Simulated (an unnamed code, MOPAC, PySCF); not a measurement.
Noncovalent pair: NH3 (SMILES N) (first 4 atoms) with CHF3 (SMILES FC(F)F); geometry from B3LYP-D3(BJ)/def2-TZVP, rigid monomers moved along the line of their centres of mass till N1···H9 is 4.07 Å.
(charge 0, multiplicity 1):
```xyz
9

N     -0.073    -0.100     0.029
H      0.720    -0.606    -0.349
H     -0.911    -0.581    -0.278
H     -0.078     0.817    -0.403
F      1.358     0.588     5.596
C      0.135     0.211     5.180
F     -0.755     1.107     5.644
F     -0.145    -0.979     5.743
H      0.094     0.147     4.090
```

Interaction energies are E(AB) − E(A) − E(B) at the monomers' geometry in the complex; basis-set methods are counterpoise corrected. Rows marked so take none.

Cores are frozen in the correlated methods. CBS(a, b) extrapolates the correlation energy as X⁻³ and adds the Hartree–Fock energy of set b. Rows in 3-21G, 6-311+G**, 6-31G* carry no dispersion term and start afresh at each structure (6-31G* with six Cartesian d functions). MP2/6-31G* freezes PySCF's default core. The state that AM1, PM3, PM7 reach isn't checked; PM7 holds dispersion and hydrogen-bond terms.

Run with the unnamed code; MOPAC for AM1, PM3, PM7 (differences of heats of formation); PySCF for 3-21G rows, 6-311+G** rows, 6-31G* rows, the dispersion terms. Each number belongs to the level named beside it.

Other levels give for the interaction energy: PBE/def2-TZVPPD -50.3; B3LYP/def2-TZVPPD -48.7; B3LYP-D3(BJ)/def2-TZVPPD -53.1; wB97M-V/def2-TZVPPD -55.4; MP2/CBS(aug-cc-pVDZ, aug-cc-pVTZ) + ΔCCSD(T)/aug-cc-pVDZ -54.9 meV.

Common cheap choices:

| level | interaction energy (meV) | less -54.9 (MP2/CBS(aug-cc-pVDZ, aug-cc-pVTZ) + ΔCCSD(T)/aug-cc-pVDZ) |
|---|---|---|
| AM1 | -40.9 | 14.0 |
| PM3 | -30.7 | 24.2 |
| PM7 | -69.5 | -14.6 |
| HF/3-21G (no counterpoise) | -73.9 | -19.0 |
| HF/6-31G* | -61.4 | -6.5 |
| B3LYP/6-311+G** (no counterpoise) | -60.6 | -5.7 |
| M06-2X/6-31G* (no counterpoise) | -61.3 | -6.4 |
| MP2/6-31G* (no counterpoise) | -61.6 | -6.7 |
